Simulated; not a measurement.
Species: La XL. Configuration: [Ne] 3s2 3p5 4s1 (not the ground configuration).

Method: scalar-relativistic Kohn-Sham, BLYP, spin-polarised, spherical densities, finite nucleus; open shells are filled with parallel spins first (spin-orbit coupling, left out, can overturn this in heavy ions); Fermi nuclear charge, rms radius 4.855 fm; computed with a radial shooting solver on a logarithmic mesh with Libxc functionals.

Energy parts (eV):
| part | energy |
|---|---|
| total | -195666.81 |
| kinetic | 208839.97 |
| electron-nucleus | -429479.64 |
| Hartree | 28422.72 |
| exchange-correlation | -3449.86 |

Orbitals (lengths in bohr, moments of r in powers of bohr; r(max) is where P^2 peaks):
| orbital | occ. | eigenvalue (eV) | r(max) | <r^2> | <1/r> |
|---|---|---|---|---|---|
| 1s up | 1 | -41038.83 | 0.01608 | 0.0008536 | 62.01 |
| 1s down | 1 | -41035.34 | 0.01608 | 0.0008536 | 62.01 |
| 2s up | 1 | -8384.413 | 0.09052 | 0.01331 | 14.43 |
| 2s down | 1 | -8381.906 | 0.09053 | 0.01330 | 14.43 |
| 2p up | 3 | -7763.889 | 0.07273 | 0.01054 | 13.67 |
| 2p down | 3 | -7760.623 | 0.07275 | 0.01054 | 13.67 |
| 3s up | 1 | -3171.560 | 0.2461 | 0.07759 | 5.749 |
| 3s down | 1 | -3163.109 | 0.2462 | 0.07761 | 5.746 |
| 3p up | 3 | -2978.135 | 0.2377 | 0.07454 | 5.499 |
| 3p down | 2 | -2969.603 | 0.2378 | 0.07456 | 5.498 |
| 4s up | 1 | -1635.342 | 0.4982 | 0.2770 | 2.989 |
| 4s down | 0 | -1626.352 | 0.4982 | 0.2784 | 2.984 |

The highest occupied level is 4s up at -1635.3 eV. Summed over all electrons, <r^2> = 0.8965 bohr^2, which gives a Langevin (diamagnetic) susceptibility term of -0.71 x 10^-6 cm^3/mol.

Timing: the calculation behind this took 0.11 s on one thread (processor not recorded).
